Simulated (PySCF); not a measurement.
Isomers of C9H10O2. Method: PBE0-D3(BJ)/def2-SVP geometry optimisation, gas phase in PySCF 2.14.0. Energies are electronic, without zero-point or thermal terms, for one conformer each. No frequencies were run at this level. Point groups hold within 0.08 Å.

Problem. Rank from lowest to highest electronic energy at this level (kcal/mol).
A. `[CH3:1][CH2:2][c:3]1[cH:4][cH:5][c:6]([C:7](=[O:8])[OH:9])[cH:10][cH:11]1` with C1–C2–C3–C4 -88°, C5–C6–C7–O8 1°, C6–C7–O9–H 180°
B. `[CH3:1][CH2:2][c:3]1[cH:4][cH:5][cH:6][c:7]([C:8](=[O:9])[OH:10])[cH:11]1` with C1–C2–C3–C4 90°, C6–C7–C8–O9 179°, C7–C8–O10–H 180° (3-ethylbenzoic acid)
C. `[CH3:1][O:2][C:3](=[O:4])[c:5]1[cH:6][cH:7][c:8]([CH3:9])[cH:10][cH:11]1` with C1–O2–C3–O4 0°, O2–C3–C5–C6 -178°
D. `[CH3:1][O:2][C:3](=[O:4])[c:5]1[cH:6][cH:7][cH:8][cH:9][c:10]1[CH3:11]` with C1–O2–C3–O4 0°, O2–C3–C5–C6 -2°
E. `[CH3:1][CH2:2][O:3][C:4](=[O:5])[c:6]1[cH:7][cH:8][cH:9][cH:10][cH:11]1` with C1–C2–O3–C4 84°, C2–O3–C4–O5 1°, O3–C4–C6–C7 180°
F. `[CH3:1][O:2][c:3]1[cH:4][cH:5][c:6]([C:7]([CH3:8])=[O:9])[cH:10][cH:11]1` with C1–O2–C3–C4 180°, C5–C6–C7–C8 1°
G. `[CH3:1][O:2][CH2:3][c:4]1[cH:5][cH:6][cH:7][cH:8][c:9]1[CH:10]=[O:11]` with C1–O2–C3–C4 180°, O2–C3–C4–C5 0°, C8–C9–C10–O11 180°

Solution. A (0.0), B (0.2), E (9.6), C (9.7), D (11.3), F (26.6), G (37.8).

As drawn, the lowest has an O–H bond and a C(=O)–O unit, which the highest lacks. Neighbours under 2.5 kcal/mol apart (CCc1ccc(C(=O)O)cc1 and CCc1cccc(C(=O)O)c1; CCOC(=O)c1ccccc1 and COC(=O)c1ccc(C)cc1; COC(=O)c1ccc(C)cc1 and COC(=O)c1ccccc1C) can change places with a better method, another conformer or zero-point energy.

```
            SMILES      E (Eh)  E rel (kcal/mol)  dipole (D)  point group       A, B, C (MHz)
CCc1ccc(C(=O)O)cc1  -498.54651               0.0        2.27            –  3217, 558.4, 499.0
CCc1cccc(C(=O)O)c1  -498.54621               0.2        1.73           C1  2027, 701.6, 546.1
  CCOC(=O)c1ccccc1  -498.53120               9.6        1.78           C1  2989, 610.8, 532.1
COC(=O)c1ccc(C)cc1  -498.53109               9.7        2.14            –  3430, 579.8, 499.1
  COC(=O)c1ccccc1C  -498.52856              11.3        1.38            –  2061, 835.0, 598.7
COc1ccc(C(C)=O)cc1  -498.50408              26.6        3.18            –  3345, 571.8, 491.4
    COCc1ccccc1C=O  -498.48631              37.8        1.68           Cs  1552, 893.7, 571.2
```

Problem. As an exercise, what shares would exp(−E/RT) give at 1000 K from these electronic energies alone (no entropy, no degeneracies)?

Solution. RT = 1.987 kcal/mol: CCc1ccc(C(=O)O)cc1 51.9 %, CCc1cccc(C(=O)O)c1 47.1 %, CCOC(=O)c1ccccc1 0.4 %, COC(=O)c1ccc(C)cc1 0.4 %, COC(=O)c1ccccc1C 0.2 %, COc1ccc(C(C)=O)cc1 under 0.1 %, COCc1ccccc1C=O under 0.1 %.

Timing: 7 timed runs behind this (PBE0-D3(BJ)/def2-SVP geometry optimisation; inputs of 21 atoms) needed 1.7 to 10 min of wall time each (median 4.2 min), on 1 to 2 threads of Arm Neoverse V1 or Intel Xeon 6975P-C (where recorded). Some hosts were shared with other jobs, which can slow a run.
